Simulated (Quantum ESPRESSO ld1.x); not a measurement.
The run below uses ld1.x (Quantum ESPRESSO 7.5).

```
 &input
    atom='Fm',
    iswitch=1,
    rel=2,
    dft='PW91',
    config='[Kr] 4d10 4f4',
    rel_dist='average',
    lsmall=.true.,
    prefix='ld1',
    max_out_wfc=37,
    file_charge='ld1.rho',
 /
```

It prints (banner and zero overlaps left out):

```
     Program LD1 v.7.5 starts

     --------------------------- All-electron run ----------------------------

     dirac relativistic calculation

     atomic number is100.00
     dft =PW91   lsd =0 sic =0 latt =0  beta=0.20 tr2=1.0E-14
     Exchange-correlation= PW91
                           (   1   4   2   2   0   0   0)
     mesh =2153 r(mesh) = 100.56757 a.u. xmin = -8.00 dx = 0.00800
     1 Ry =  13.60569312 eV, c = 137.03599908

     n l j   nl                  e(Ry)          e(Ha)          e(eV)
     Spin orbit split results
     1 0 0.5 1S 1( 2.00)    -10653.0101     -5326.5051   -144941.5869
     2 0 0.5 2S 1( 2.00)     -2194.8324     -1097.4162    -29862.2161
     2 1 0.5 2P 1( 2.00)     -2126.5613     -1063.2807    -28933.3405
     2 1 1.5 2P 1( 4.00)     -1695.8519      -847.9259    -23073.2403
     3 0 0.5 3S 1( 2.00)      -693.6734      -346.8367     -9437.9068
     3 1 0.5 3P 1( 2.00)      -663.2524      -331.6262     -9024.0089
     3 1 1.5 3P 1( 4.00)      -560.5469      -280.2735     -7626.6291
     4 0 0.5 4S 1( 2.00)      -295.5096      -147.7548     -4020.6130
     4 1 0.5 4P 1( 2.00)      -281.6722      -140.8361     -3832.3458
     4 1 1.5 4P 1( 4.00)      -250.0826      -125.0413     -3402.5475
     3 2 1.5 3D 1( 4.00)      -515.1031      -257.5516     -7008.3353
     3 2 2.5 3D 1( 6.00)      -495.3527      -247.6764     -6739.6172
     4 2 1.5 4D 1( 4.00)      -229.2425      -114.6212     -3119.0027
     4 2 2.5 4D 1( 6.00)      -223.2686      -111.6343     -3037.7241
     4 3 2.5 4F 1( 1.71)      -197.6686       -98.8343     -2689.4190
     4 3 3.5 4F 1( 2.29)      -195.8267       -97.9134     -2664.3583
     Averaged results
     1 0     1S 1( 2.00)    -10653.0101     -5326.5051   -144941.5869
     2 0     2S 1( 2.00)     -2194.8324     -1097.4162    -29862.2161
     2 1     2P 1( 6.00)     -1839.4217      -919.7108    -25026.6070
     3 0     3S 1( 2.00)      -693.6734      -346.8367     -9437.9068
     3 1     3P 1( 6.00)      -594.7821      -297.3910     -8092.4224
     4 0     4S 1( 2.00)      -295.5096      -147.7548     -4020.6130
     4 1     4P 1( 6.00)      -260.6125      -130.3062     -3545.8136
     3 2     3D 1(10.00)      -503.2529      -251.6264     -6847.1044
     4 2     4D 1(10.00)      -225.6582      -112.8291     -3070.2355
     4 3     4F 1( 4.00)      -196.6161       -98.3081     -2675.0986

     final scf error:  2.1E-15 reached in  26 iterations

     Etot =  -66505.670034 Ry,  -33252.835017 Ha, -904855.737422 eV

     Ekin =   87159.434451 Ry,   43579.717225 Ha, 1185864.517912 eV
     Encl = -167605.728164 Ry,  -83802.864082 Ha,-2280392.103060 eV
     Eh   =   14870.627733 Ry,    7435.313867 Ha,  202325.197482 eV
     Exc  =    -930.004054 Ry,    -465.002027 Ha,  -12653.349757 eV
```

Run on one thread of a shared host, so times are rough (Intel(R) Xeon(R) Processor @ 2.60GHz): 0.43 s of CPU time, 1.4 s wall, 26 iterations on 2153 mesh points.
